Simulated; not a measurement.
The gradient vanishes at this geometry of AlBCl2 (point group C2v).

```xyz
4

Al     0.0000     0.0000    -0.0393
B      0.0000     0.0000     2.2919
Cl     1.8202     0.0000    -1.1263
Cl    -1.8202     0.0000    -1.1263
```
Charge 0, spin multiplicity 1.

Task: A frequency calculation with PBE-D3(BJ)/def2-TZVP, restricted as run follows. What does it show?

Result: Minimum. Vibrational wavenumbers (cm⁻¹): 49, 95, 133, 356, 530, 550. The finite-difference Hessian keeps the D3 coordination weights fixed. Another start of this set ends 35.3 kcal/mol lower at this level ([Al][B](Cl)Cl; C2v). The multiplicity was held at 1; other spin states were not compared, and one may lie lower.
